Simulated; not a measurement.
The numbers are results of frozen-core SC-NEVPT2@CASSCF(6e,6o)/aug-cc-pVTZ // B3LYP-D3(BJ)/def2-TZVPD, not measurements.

Input:
```yaml
crystal:
  periodic: [false, false, false]
  atoms:
    - { symbol: C, position_ang: [-1.211435, -0.078857, 0.159337] }
    - { symbol: B, position_ang: [0.207685, -0.556063, -0.357701] }
    - { symbol: C, position_ang: [1.553745, -0.018081, 0.052403] }
    - { symbol: O, position_ang: [2.730763, -0.317344, -0.288872] }
    - { symbol: H, position_ang: [-1.853514, 0.296388, -0.647511] }
    - { symbol: H, position_ang: [-1.77887, -0.882352, 0.645593] }
    - { symbol: H, position_ang: [-1.110714, 0.737875, 0.89801] }
    - { symbol: H, position_ang: [1.462345, 0.818435, 0.818332] }
basis:
  gaussian: { orbitals: aug-cc-pVTZ }
correlation:
  method: sc_nevpt2
  active_space: { window: { electrons: 6, orbitals: 6 } }
total_charge: -1
magnetization:
  spin_polarized: false
  initial_magnetization: 2
```

Output:

```
WARN dft: RAYON_NUM_THREADS=2 ignored (pool sized by the plan → 2); use --threads N
Functional definition: HF
1589 factors; integrals over basis functions are off by at most 8.2e-4 eV
mean field evaluation 1: about -4829.7440 eV, gradient 2.6e1 eV
mean field evaluation 2: about -4829.7447 eV, gradient 2.6e1 eV
mean field evaluation 4: about -4832.3666 eV, gradient 6.2e0 eV
mean field evaluation 8: about -4832.6276 eV, gradient 1.2e0 eV
mean field evaluation 16: about -4832.6674 eV, gradient 1.2e-4 eV
mean field evaluation 32: about -4832.6641 eV, gradient 6.4e-1 eV
mean field -4832.66739591 eV, -177.5972511003 hartree, gradient 1.2e-6 eV, S^2 2.000000; 3 other end points of the search recorded, 0 dependent functions left out
reference -4832.66739591 eV, -177.5972511003 hartree; 16, 14 occupied and 260, 262 virtual orbitals, 1589 factors
state -4834.44053642 eV, -177.6624128118 hartree
state -4834.44053642 eV, -177.6624128118 hartree; corrected -4850.45128398 eV, -178.2507969322 hartree
Total energy: -4850.45128398 eV, -178.2507969322 hartree
```
